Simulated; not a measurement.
Values are calculated unless marked as measured or tabulated.
Species: Lr V. Configuration: [Xe] 4f14 5d10 5f13 6s1 6p6 7p1 (not the ground configuration).

Code: a radial shooting solver on a logarithmic mesh with Libxc functionals. Model: scalar-relativistic Kohn-Sham, r2SCAN, spin-polarised, spherical densities, finite nucleus; open shells are filled with parallel spins first (spin-orbit coupling, left out, can overturn this in heavy ions); meta-GGA in the generalised Kohn-Sham scheme; Fermi nuclear charge, rms radius 5.95 fm (estimated from 0.836 A^(1/3) + 0.57 fm).

Energy parts (hartree):
total: -37490.0810
kinetic: 46607.0488
electron-nucleus: -97040.0277
Hartree: 13522.9148
exchange-correlation: -580.0169

Orbitals (lengths in bohr, moments of r in powers of bohr):
| orbital | occ. | eigenvalue (hartree) | <r^2> |
|---|---|---|---|
| 1s up | 1 | -5658.025 | 0.0001869 |
| 1s down | 1 | -5658.020 | 0.0001869 |
| 2s up | 1 | -1110.191 | 0.002747 |
| 2s down | 1 | -1110.188 | 0.002747 |
| 2p up | 3 | -879.6243 | 0.002641 |
| 2p down | 3 | -879.6215 | 0.002641 |
| 3s up | 1 | -292.1512 | 0.01766 |
| 3s down | 1 | -292.1394 | 0.01766 |
| 3p up | 3 | -229.5663 | 0.01999 |
| 3p down | 3 | -229.5537 | 0.01999 |
| 3d up | 5 | -184.4511 | 0.01687 |
| 3d down | 5 | -184.4405 | 0.01687 |
| 4s up | 1 | -80.90770 | 0.07965 |
| 4s down | 1 | -80.89731 | 0.07965 |
| 4p up | 3 | -60.51949 | 0.09633 |
| 4p down | 3 | -60.51058 | 0.09632 |
| 4d up | 5 | -43.23840 | 0.1041 |
| 4d down | 5 | -43.22788 | 0.1041 |
| 4f up | 7 | -26.13317 | 0.09726 |
| 4f down | 7 | -26.11892 | 0.09724 |
| 5s up | 1 | -20.49399 | 0.3224 |
| 5s down | 1 | -20.45928 | 0.3221 |
| 5p up | 3 | -13.94181 | 0.4190 |
| 5p down | 3 | -13.89993 | 0.4179 |
| 5d up | 5 | -7.91935 | 0.5569 |
| 5d down | 5 | -7.86656 | 0.5545 |
| 5f up | 7 | -2.37684 | 1.030 |
| 5f down | 6 | -2.31431 | 1.033 |
| 6s up | 1 | -4.53958 | 1.468 |
| 6s down | 0 | -4.45173 | 1.483 |
| 6p up | 3 | -2.89523 | 2.209 |
| 6p down | 3 | -2.83590 | 2.243 |
| 6d up | 0 | -1.48864 | 4.328 |
| 6d down | 0 | -1.45034 | 4.201 |
| 6f up | 0 | -0.65406 | 13.91 |
| 7s up | 0 | -1.42604 | 7.538 |
| 7s down | 0 | -1.35902 | 7.142 |
| 7p up | 1 | -1.06536 | 11.15 |

The highest occupied level is 7p up at -28.990 eV. The configuration is held as typed, so some empty levels lie below it. The electron density at the nucleus is 1.781e+07 e/bohr^3 (large components only).

The calculation behind this took 0.34 s (wall time) on one thread (processor not recorded).
